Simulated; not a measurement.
`F[SiH]1C=NC1` + `Cl[SiH2]Br` → `Br[SiH]1C=NC1` + `F[SiH2]Cl`  (redistribution)

Computed with an electronic-structure code on PBE0-D4/def2-TZVP structures; ΔE is electronic, products minus reactants. CBS: MP2 limit from def2 TZ/QZ plus the TZ coupled-cluster correction, frozen cores. This one scheme is used for every species. DFT in def2-TZVPP. B3LYP here is the variant with VWN-RPA as its local correlation; programs differ in this. For Br outer-core shells are correlated without core-valence functions, which leaves a few kJ/mol of doubt a bond. Scalar relativity is left out up to krypton. Close contacts that the SMILES don't draw, and that count in the energies: N···Si 2.33 Å in `F[SiH]1C=NC1`; N···Si 2.35 Å in `Br[SiH]1C=NC1`.

`F[SiH]1C=NC1`:

Z-matrix (Å, degrees):
```
Si
C 1 1.859
N 1 2.330 2 33.4
F 1 1.597 2 122.0 3 123.2
C 1 1.878 2 72.7 3 7.2
H 1 1.486 2 115.3 3 -105.4
H 2 1.088 1 144.7 3 169.8
H 5 1.092 1 116.8 2 104.2
H 5 1.091 1 121.1 2 -120.0
```

`Cl[SiH2]Br`:

Cartesian coordinates in Å:
```
Cl 0.388 1.529 1.196
Si -0.049 0.052 -0.143
Br 0.283 -1.932 0.763
H 0.851 0.190 -1.304
H -1.474 0.161 -0.513
```

`Br[SiH]1C=NC1`:

```xyz
9

Br   -1.304   -2.173   -1.361
Si    0.037   -0.491   -0.809
C     0.969   -0.495    0.807
N     0.434    0.589    1.235
C    -0.608    0.943    0.236
H     0.825   -0.169   -2.028
H     1.752   -1.001    1.368
H    -0.502    1.971   -0.118
H    -1.603    0.826    0.670
```

`F[SiH2]Cl`:

Z-matrix (Å, degrees):
```
Si
F 1 1.589
Cl 1 2.036 2 108.8
H 1 1.475 2 108.3 3 -118.2
H 1 1.475 2 108.3 3 118.2
```

Problem. Is it downhill or uphill in electronic energy at CCSD(T)/CBS, and by how much? (An estimate is asked.)

Solution. The program gave: Downhill: ΔE = -0.09 eV.

Problem. What do these levels give: ωB97M-V, r2SCAN, B3LYP, MP2/def2-TZVPP, SCS-MP2/def2-QZVPP, CCSD/CBS(def2)? (An estimate is asked.)

Solution. The calculation gave: ωB97M-V -0.07, r2SCAN -0.10, B3LYP -0.09, MP2/def2-TZVPP -0.11, SCS-MP2/def2-QZVPP -0.10, CCSD/CBS(def2) -0.09 eV.

Largest T1 diagnostic among the species: 0.013.

Wall times of runs on species here (5 to 9 atoms): PBE0-D4/def2-TZVPP single point (4 runs), 2.1 to 4 s each on 2 to 4 threads; B97M-V/def2-TZVPP single point (3 runs), 4.9 to 15 s each on 2 threads; CCSD(T)/def2-QZVPP single point, 14 s on one NVIDIA H100 GPU, with 2 threads; PBE0-D4/def2-TZVP relaxation (4 runs), 12 to 42 s each on 2 to 4 threads; PBE0-D4/def2-TZVP vibrational analysis (3 runs), 21 s to 3 min each on 2 threads; CCSD(T)/def2-TZVPP single point (4 runs), 6.5 s to 3.5 min each on 2 to 4 threads. They ran on AMD EPYC 7R13 or Arm Neoverse V1 (where recorded). Some hosts and some GPUs were shared, so the times are rough. The program was a development build.
